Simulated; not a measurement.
Results of a calculation; reference values are marked as such.
Cm IV, 93 electrons, occupied as [Rn] 5f7. Code: a radial shooting solver on a logarithmic mesh with Libxc functionals. Model: scalar-relativistic Kohn-Sham, r2SCAN, spin-polarised, spherical densities, finite nucleus; open shells are filled with parallel spins first (spin-orbit coupling, left out, can overturn this in heavy ions); meta-GGA in the generalised Kohn-Sham scheme; Fermi nuclear charge, rms radius 5.8153 fm.

Local quantities along the radius. ELF = 1/(1 + alpha^2) is the electron localisation function; alpha = (tau - tau_W)/tau_unif compares the Pauli kinetic energy density with that of the uniform gas (summed over spins); 4 pi r^2 rho is in e/bohr; s = |grad rho|/(2 (3 pi^2)^(1/3) rho^(4/3)) is the reduced gradient. tau is taken from the large components.

r (bohr)	ELF	alpha	4 pi r^2 rho	s
0.0008258	1.000	0.01864	21.73	1.033
0.001119	1.000	0.02168	31.77	0.8945
0.001517	0.999	0.02621	45.46	0.7926
0.002056	0.999	0.03334	63.19	0.7224
0.002786	0.998	0.04524	84.53	0.6806
0.003776	0.996	0.06672	107.5	0.6652
0.005117	0.988	0.1093	127.8	0.6755
0.006935	0.961	0.2026	139.6	0.7089
0.009399	0.848	0.4233	138.5	0.7487
0.01274	0.554	0.8980	127.9	0.7289
0.01726	0.340	1.393	123.4	0.5416
0.0234	0.444	1.119	142.7	0.3159
0.03171	0.692	0.6671	178.5	0.3001
0.04297	0.725	0.6155	189.6	0.4153
0.05824	0.461	1.082	161.7	0.4649
0.07956	0.393	1.242	156.4	0.2412
0.1078	0.677	0.6910	185.1	0.2519
0.1461	0.574	0.8620	153.8	0.4400
0.1981	0.321	1.453	115.9	0.2507
0.2684	0.674	0.6953	136.4	0.2121
0.3638	0.608	0.8032	97.60	0.4872
0.493	0.301	1.523	49.89	0.4143
0.6682	0.632	0.7636	43.60	0.3171
0.9056	0.518	0.9641	28.43	0.5076
1.227	0.460	1.083	16.10	0.5077
1.663	0.596	0.8234	8.845	0.7114
2.254	0.411	1.196	2.820	1.424
3.055	0.061	3.914	0.3889	3.591
4.14	0.001	29.88	0.01894	12.17
5.611	0.000	534.1	0.0002702	59.47

On this mesh the ELF has minima near r = 0.017, 0.068, 0.20, 0.49, 1.1 bohr, which separate the shells, and maxima near 0.037 (0.74), 0.13 (0.70), 0.31 (0.71), 0.67 (0.63), 1.7 (0.60).

Self-consistent cycle (total energy in hartree, residual of the potential): 1: -31171.32702, 2e+01; 2: -31195.82780, 1e+01; 3: -31201.58569, 2e+00; 4: -31201.69257, 9e-01; 5: -31201.81029, 3e-01; 6: -31201.86408, 6e-02; 7: -31201.86644, 5e-03; 8: -31201.86643, 2e-03; 9: -31201.86645, 1e-04; 10: -31201.86644, 8e-05; 11: -31201.86644, 8e-06.

Cost: the run behind this took 0.32 s on one thread of Arm Neoverse V2. The host was shared, so the time is rough.
